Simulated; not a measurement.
Reaction (formal exchange of groups at the Si–C bond): `BC([SiH3])Cl` + `O[SiH]([SiH3])Cl` → `O[Si]([SiH3])([SiH3])Cl` + `BCCl`

Program: an electronic-structure code. Geometries: PBE0-D4/def2-TZVP. ΔE: electronic, gas phase. CBS: MP2 limit from def2 TZ/QZ plus the TZ coupled-cluster correction, frozen cores. One conformer a species, not always the lowest.

```csv
species,CCSD(T)/CBS(def2) energy (Eh)
`BC([SiH3])Cl`,-815.28706
`O[SiH]([SiH3])Cl`,-1116.20942
`O[Si]([SiH3])([SiH3])Cl`,-1406.48895
`BCCl`,-525.00385
```

**Question.** Work out ΔE.

**Answer.** ΔE = (-1406.48895) + (-525.00385) − (-815.28706) − (-1116.20942) = 0.00368 Eh = +9.7 kJ/mol.

Largest T1 diagnostic among the species: 0.013.

From BLYP to BHLYP (50 % exact exchange), in def2-TZVPP and without D4, ΔE moves by +5.5 kJ/mol. Leaving LDA and LC-ωPBE aside and taking each functional with its dispersion term where it has one, the values, not all of them listed here, spread over 15.2 kJ/mol, from PBE-D4 to ωB97M-V. LDA lies +7.1 kJ/mol from PBE without D4.

Wall times of runs on species here: PBE0-D4/def2-TZVP vibrational analysis (4 runs), 53 s to 4.4 min each. They ran on 2 threads of Arm Neoverse V1 or Intel Xeon Platinum 8259CL (where recorded), plus one NVIDIA H100 GPU for one of the runs. Some shared hosts and GPUs; development build.
